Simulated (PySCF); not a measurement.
**Worked example: chemical shift, span and skew from a shielding tensor**

Al(F)3(NH3) (AlF3H3N), SMILES N.[F][Al]([F])[F] (of its parts, which are bonded in the computed structure), neutral, multiplicity 1. Atoms are numbered in the order given.

```xyz
8

Al     0.0000     0.0000     0.2617
F      1.4234     0.8218     0.5618
F      0.0000    -1.6436     0.5618
F     -1.4234     0.8218     0.5618
N      0.0000     0.0000    -1.7489
H     -0.8295     0.4789    -2.1095
H      0.0000    -0.9579    -2.1095
H      0.8295     0.4789    -2.1095
```
Charge 0, spin multiplicity 1.

Geometry: B3LYP-D3(BJ)/def2-SVP.

GIAO shieldings from PBE0/pcSseg-1 (PySCF), non-relativistic, no solvent. The symmetric part of the tensor of F2 has the principal values 328.5, 346.1, 442.9 ppm. The same nucleus in CFCl3 has σ = 167.2 ppm at this level (PySCF, at its B3LYP-D3(BJ)/def2-TZVP geometry).

Question: Work out the isotropic shielding, the ¹⁹F shift against CFCl3, the span and the skew.

Answer: 
σ(iso) = (σ11 + σ22 + σ33)/3 = 372.5 ppm. δ = σ(ref) − σ(iso) = 167.2 − (372.5) = -205.3 ppm.
Span Ω = σ33 − σ11 = 114.4 ppm. Skew κ = 3(σ(iso) − σ22)/Ω = 0.69. Tumbling in solution averages the tensor to δ; in a static solid the shielding alone would spread this spin-1/2 line over Ω.
